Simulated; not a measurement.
Program: an electronic-structure code.

The input (input.yaml):

```yaml
crystal:
  periodic: [false, false, false]
  atoms:
    - { symbol: Sn, position_ang: [0.691307, -0.130474, -0.299158] }
    - { symbol: Cl, position_ang: [0.605195, -0.069816, 2.082362] }
    - { symbol: H, position_ang: [2.302083, 0.311169, -0.724044] }
    - { symbol: H, position_ang: [-0.47432, 1.012771, -0.850576] }
    - { symbol: H, position_ang: [0.304762, -1.746071, -0.756773] }
    - { symbol: P, position_ang: [-3.767331, 0.299216, 1.837135] }
    - { symbol: H, position_ang: [-3.564221, -0.278484, 0.53089] }
    - { symbol: H, position_ang: [-3.959491, -0.99695, 2.43732] }
    - { symbol: H, position_ang: [-2.354683, 0.286539, 2.126045] }
basis:
  gaussian: { orbitals: def2-SVP }
hamiltonian:
  xc: pbe
neb:
  order_check: false
  images: 2
  f_tol: 0.05
  max_iterations: 8
  climbing: false
  final_atoms:
    - { symbol: Sn, position_ang: [-0.54445054, -0.23343371, -0.43953139] }
    - { symbol: Cl, position_ang: [0.34712055, -0.24565225, 3.57567234] }
    - { symbol: H, position_ang: [0.56605975, 1.06149023, -0.19631971] }
    - { symbol: H, position_ang: [-1.1598848, -0.18750558, -2.05629098] }
    - { symbol: H, position_ang: [0.20844708, -1.75384846, -0.13844997] }
    - { symbol: P, position_ang: [-2.42365924, 0.03255513, 1.26861965] }
    - { symbol: H, position_ang: [-3.09425001, 1.09641926, 0.56998665] }
    - { symbol: H, position_ang: [-3.2512279, -1.00243645, 0.70876215] }
    - { symbol: H, position_ang: [-0.86485389, -0.07968817, 3.09075226] }
  initial_path:
    images:
      - { positions_ang: [[0.691307, -0.130474, -0.299158], [0.605195, -0.069816, 2.082362], [2.302083, 0.311169, -0.724044], [-0.47432, 1.012771, -0.850576], [0.304762, -1.746071, -0.756773], [-3.767331, 0.299216, 1.837135], [-3.564221, -0.278484, 0.53089], [-3.959491, -0.99695, 2.43732], [-2.354683, 0.286539, 2.126045]] }
      - { positions_ang: [[0.23974857, -0.05406059, -0.08659406], [0.17487126, 0.0033945, 2.54651345], [1.87792137, 0.08391943, -0.59279778], [-0.68582371, 1.26625094, -0.68639706], [-0.42933619, -1.54604046, -0.61687542], [-3.00366385, 0.10317357, 1.17109189], [-3.43726578, -0.68964713, 0.20222306], [-3.11913069, -0.59505455, 2.27815702], [-1.83401997, 0.1159643, 2.1678799]] }
      - { positions_ang: [[-0.17217061, -0.08838049, -0.13338519], [0.08884644, -0.05521758, 3.04428356], [1.29924695, 0.3340265, -0.41688969], [-0.91434531, 0.86615875, -1.08830205], [-0.46144117, -1.54863295, -0.41076774], [-2.55577326, 0.01428661, 0.98158677], [-3.28060879, -0.23134604, 0.21525528], [-2.88304299, -0.59688337, 1.70197107], [-1.33741027, -0.00611142, 2.48944899]] }
      - { positions_ang: [[-0.54445054, -0.23343371, -0.43953139], [0.34712055, -0.24565225, 3.57567234], [0.56605975, 1.06149023, -0.19631971], [-1.1598848, -0.18750558, -2.05629098], [0.20844708, -1.75384846, -0.13844997], [-2.42365924, 0.03255513, 1.26861965], [-3.09425001, 1.09641926, 0.56998665], [-3.2512279, -1.00243645, 0.70876215], [-0.86485389, -0.07968817, 3.09075226]] }
  n_images: 5
```

Run as:

```bash
$ dft run input.yaml --threads 2 --pin off --max-ram 3072MiB --backend cpu --events-out ev --progress --plain --runs-dir out
```

Task: Does this input run?

Result: The program refused the input.

```
Error: YAML parse error: error: line 39 column 3: unknown field `n_images`, expected one of images, spring, climbing, order_check, relax_end_points, f_tol, exx_force_gate, max_iterations, max_displacement, density_extrapolation, optimiser, initial_path, freeze_fraction, magnetization_jump, magnetization_bend, levels_near_fermi, parallel_images, constraints, final_atoms
  --> <input>:39:3
   |
37 |       - { positions_ang: [[-0.17217061, -0.08838049, -0.13338519], …
38 |       - { positions_ang: [[-0.54445054, -0.23343371, -0.43953139], …
39 |   n_images: 5
   |   ^ unknown field `n_images`, expected one of images, spring, climbing, order_check, relax_end_points, f_tol, exx_force_gate, max_iterations, max_displacement, density_extrapolation, optimiser, initial_path, freeze_fraction, magnetization_jump, magnetization_bend, levels_near_fermi, parallel_images, constraints, final_atoms
```

Time and hardware: the PBE/def2-SVP path search behind this (9 atoms in its input) lasted 0.03 s of wall time on 2 threads of Arm Neoverse N1. The host was shared, so the time is rough. The program was a development build.
